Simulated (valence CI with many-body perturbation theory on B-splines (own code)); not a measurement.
E1 line list for Fm XCVI

Calculated by relativistic CI+MBPT: three valence electrons over a frozen Dirac-Fock core [He], radial functions for each j: 11 s, 11 p, 9 d, 7 f, 5 g, 2 h, 1 i, with the one-electron correlation potential Σ1, the two-electron term Σ2, the three-electron term Σ3, Breit, model QED; selected CI, second order for the rest (own B-spline code, finite nucleus).

No measured spectrum was set against this ion. As an estimate, large intervals hold to a few tenths of a per cent, small ones and those within an open d or f shell to about a per cent.

Lines 1 to 50 of 202 in falling wavelength, among levels below 31334 eV, chosen from the strongest by gf and those to the six lowest levels. Wavelengths and rates use the calculated energies. Electric multipoles are in the length gauge, E1 and E2 with the static RPA response of the core. Weak lines are less certain than strong ones. Lines between different terms over intervals too small for the method are left out, as are lines whose strength nearly cancels. The highest levels of a list are the least certain.

Levels are named by their leading jj configuration (3d3/2^4 stands for four electrons in 3d with j = 3/2), which in mixed levels can hold well under half, so a name can repeat and another be missing. Letters in brackets count levels of one name in rising energy.

```
λ vac (nm)                       Upper                       Lower   A (s⁻¹)  log gf  Branch %
     6.579          (2s^2 4f5/2) J=5/2          (2s^2 4d3/2) J=3/2  6.96e+10   -0.57       0.0
     5.839          (2s^2 4d5/2) J=5/2          (2s^2 4p3/2) J=3/2  1.74e+11   -0.27       0.0
     3.336      (2s 2p1/2 2p3/2) J=5/2          (2s^2 2p3/2) J=3/2  1.54e+10   -1.81      32.7
     2.597       (2p1/2^2 2p3/2) J=3/2  (2s 2p1/2 2p3/2) J=3/2 [b]  3.54e+10   -1.84       0.0
     2.490      (2s 2p1/2 3d5/2) J=7/2      (2s 2p1/2 3p3/2) J=5/2  5.12e+11   -0.42       0.0
     2.488  (2s 2p1/2 3d5/2) J=5/2 [a]  (2s 2p1/2 3p3/2) J=3/2 [a]  5.30e+11   -0.53       0.0
     2.449          (2s^2 3d5/2) J=5/2          (2s^2 3p3/2) J=3/2  5.83e+11   -0.50       0.0
     2.068       (2p1/2^2 2p3/2) J=3/2      (2s 2p1/2 2p3/2) J=5/2  1.48e+11   -1.42       0.1
     1.588  (2s 2p1/2 4d3/2) J=3/2 [b]  (2s 2p1/2 4p1/2) J=1/2 [b]  3.92e+12   -0.23       0.1
     1.581      (2s 2p1/2 4d3/2) J=1/2  (2s 2p1/2 4p1/2) J=1/2 [b]  6.08e+12   -0.34       0.2
     1.564          (2s^2 4d3/2) J=3/2          (2s^2 4p1/2) J=1/2  7.31e+12    0.03       0.2
     1.560  (2s 2p1/2 4d3/2) J=3/2 [a]  (2s 2p1/2 4p1/2) J=1/2 [a]  7.18e+12    0.02       0.4
     1.559      (2s 2p1/2 4d3/2) J=5/2      (2s 2p1/2 4p1/2) J=3/2  7.33e+12    0.20       0.9
     1.545  (2s 2p1/2 4d3/2) J=3/2 [b]      (2s 2p1/2 4p1/2) J=3/2  3.37e+12   -0.32       0.1
     1.537  (2s 2p1/2 4p3/2) J=3/2 [b]     (2s 2p1/2 4s) J=1/2 [b]  4.92e+12   -0.16       0.7
     1.534      (2s 2p1/2 4p3/2) J=1/2     (2s 2p1/2 4s) J=1/2 [b]  7.81e+12   -0.26       0.8
     1.518  (2s 2p1/2 4p3/2) J=3/2 [a]     (2s 2p1/2 4s) J=1/2 [a]  9.00e+12    0.10       2.0
     1.516          (2s^2 4p3/2) J=3/2             (2s^2 4s) J=1/2  9.22e+12    0.10       4.5
     1.514      (2s 2p1/2 4p3/2) J=5/2         (2s 2p1/2 4s) J=3/2  9.17e+12    0.28       4.7
     1.511  (2s 2p1/2 4p3/2) J=3/2 [b]         (2s 2p1/2 4s) J=3/2  4.14e+12   -0.25       0.6
    0.6657  (2s 2p1/2 3d3/2) J=3/2 [b]  (2s 2p1/2 3p1/2) J=1/2 [b]  1.28e+13   -0.47       0.2
    0.6506  (2s 2p3/2 3d3/2) J=5/2 [a]  (2s 2p3/2 3p1/2) J=3/2 [a]  1.10e+13   -0.38       0.2
    0.6493  (2s 2p3/2 3d3/2) J=5/2 [a]      (2s 2p3/2 3p1/2) J=5/2  1.26e+13   -0.32       0.2
    0.6482  (2s 2p3/2 3d3/2) J=3/2 [b]      (2s 2p3/2 3p1/2) J=1/2  1.28e+13   -0.49       0.2
    0.6471          (2s^2 3d3/2) J=3/2          (2s^2 3p1/2) J=1/2  2.32e+13   -0.23       0.3
    0.6470  (2s 2p3/2 3d3/2) J=3/2 [a]  (2s 2p3/2 3p1/2) J=3/2 [a]  1.91e+13   -0.32       0.3
    0.6463       (2p1/2^2 3d3/2) J=3/2       (2p1/2^2 3p1/2) J=1/2  2.41e+13   -0.22       2.2
    0.6462      (2s 2p3/2 3d3/2) J=7/2      (2s 2p3/2 3p1/2) J=5/2  2.37e+13    0.07       0.4
    0.6451  (2s 2p3/2 3d3/2) J=5/2 [b]  (2s 2p3/2 3p1/2) J=3/2 [b]  2.26e+13   -0.07       0.4
    0.6438  (2s 2p1/2 3d3/2) J=3/2 [a]  (2s 2p1/2 3p1/2) J=1/2 [a]  2.30e+13   -0.24       1.2
    0.6430  (2s 2p3/2 3d3/2) J=1/2 [a]  (2s 2p3/2 3p1/2) J=3/2 [a]  2.48e+13   -0.51       0.4
    0.6423      (2s 2p1/2 3d3/2) J=5/2      (2s 2p1/2 3p1/2) J=3/2  2.41e+13   -0.05       2.3
    0.6408  (2s 2p1/2 3p3/2) J=3/2 [b]     (2s 2p1/2 3s) J=1/2 [b]  1.85e+13   -0.34       1.8
    0.6404  (2s 2p3/2 3p3/2) J=3/2 [a]     (2s 2p3/2 3s) J=3/2 [a]  2.76e+13   -0.17       2.7
    0.6394      (2s 2p1/2 3p3/2) J=1/2     (2s 2p1/2 3s) J=1/2 [b]  2.81e+13   -0.46       1.7
    0.6365  (2s 2p3/2 3p3/2) J=5/2 [b]     (2s 2p3/2 3s) J=3/2 [b]  3.23e+13    0.07       2.1
    0.6344       (2p1/2^2 3p3/2) J=3/2          (2p1/2^2 3s) J=1/2  2.81e+13   -0.17       1.3
    0.6314      (2s 2p3/2 3p3/2) J=7/2         (2s 2p3/2 3s) J=5/2  3.68e+13    0.24      61.3
    0.6312  (2s 2p3/2 3p3/2) J=5/2 [a]     (2s 2p3/2 3s) J=3/2 [a]  1.53e+13   -0.26       1.4
    0.6284  (2s 2p3/2 3p3/2) J=1/2 [a]     (2s 2p3/2 3s) J=3/2 [a]  3.08e+13   -0.44       1.8
    0.6270  (2s 2p3/2 3p3/2) J=3/2 [b]     (2s 2p3/2 3s) J=3/2 [b]  1.69e+13   -0.40       1.7
    0.6260  (2s 2p1/2 3p3/2) J=3/2 [a]     (2s 2p1/2 3s) J=1/2 [a]  3.45e+13   -0.09       7.4
    0.6256          (2s^2 3p3/2) J=3/2             (2s^2 3s) J=1/2  3.78e+13   -0.05      45.8
    0.6253      (2s 2p1/2 3p3/2) J=5/2         (2s 2p1/2 3s) J=3/2  3.75e+13    0.12      41.3
    0.6222  (2s 2p1/2 3p3/2) J=3/2 [b]         (2s 2p1/2 3s) J=3/2  1.73e+13   -0.40       1.7
    0.6221  (2s 2p3/2 3p3/2) J=3/2 [b]         (2s 2p3/2 3s) J=1/2  2.13e+13   -0.31       2.1
    0.6197  (2s 2p3/2 3p3/2) J=1/2 [b]         (2s 2p3/2 3s) J=1/2  3.10e+13   -0.45       8.8
    0.6168  (2s 2p3/2 3p3/2) J=5/2 [a]         (2s 2p3/2 3s) J=5/2  2.10e+13   -0.14       2.0
    0.2200     (2s 2p1/2 4s) J=1/2 [a]  (2s 2p1/2 3p3/2) J=3/2 [a]  3.12e+14   -0.34      35.8
    0.2200         (2s 2p1/2 4s) J=3/2      (2s 2p1/2 3p3/2) J=5/2  2.36e+14   -0.17      26.0
```

Time and hardware: the run behind this took 2.3 min (wall time) on one thread of Arm Neoverse V1. The host was shared with other jobs.
